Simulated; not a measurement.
Results of a calculation; reference values are marked as such.
Exchange energies: the exact (Fock) value of the Kohn-Sham orbitals and density-functional approximations, as 100 (|E| - |E exact|)/|E exact|, negative where the magnitude is too small. Species: Mo+ [Kr] 4d5; Mn+ [Ar] 3d5 4s1; O4+ [He] 2s2; Sc3+ [Ar]; Sb [Kr] 4d10 5s2 5p3. Code: a radial shooting solver on a logarithmic mesh with Libxc functionals. Model: non-relativistic Kohn-Sham, exchange-only B88, spin-polarised, spherical densities, point nucleus. Every spin shell is full or empty, so the densities are truly spherical. Functionals are evaluated on that one density, not self-consistently.

| functional | Mo+ | Mn+ | O4+ | Sc3+ | Sb |
|---|---|---|---|---|---|
| exact (hartree) | -119.646 | -50.7540 | -5.94637 | -37.2988 | -163.713 |
| LDA | -5.20 | -6.43 | -12.69 | -7.35 | -4.82 |
| B88 | +0.05 | +0.23 | -0.13 | -0.02 | +0.02 |
| PBE | -0.42 | -0.28 | -0.93 | -0.56 | -0.43 |
| PW91 | +0.01 | +0.16 | -0.60 | -0.13 | -0.01 |
| OPTX | +1.05 | +0.63 | -0.01 | +0.18 | +1.24 |
| WC | -0.91 | -1.04 | -2.97 | -1.46 | -0.86 |
| AM05 | -4.81 | -5.76 | -10.02 | -6.51 | -4.50 |
| SOGGA | -2.41 | -2.80 | -5.35 | -3.32 | -2.27 |
| G96 | +0.35 | +0.42 | -0.11 | +0.12 | +0.34 |
| EV93 | -0.16 | +0.66 | +4.54 | +0.79 | -0.32 |
| APBE | +0.37 | +0.70 | +0.63 | +0.50 | +0.30 |
| TPSS | -0.19 | +0.25 | +0.52 | +0.13 | -0.30 |
| SCAN | +0.22 | +0.42 | -0.36 | +0.30 | +0.17 |
| Tao-Mo | -0.74 | -0.26 | +0.68 | -0.28 | -0.81 |
| MVS | +0.06 | +0.04 | -0.63 | -0.18 | +0.07 |

Timing: 5 timed runs behind this took 0.08 to 0.23 s of wall time each (median 0.18 s), on one thread (processor not recorded).
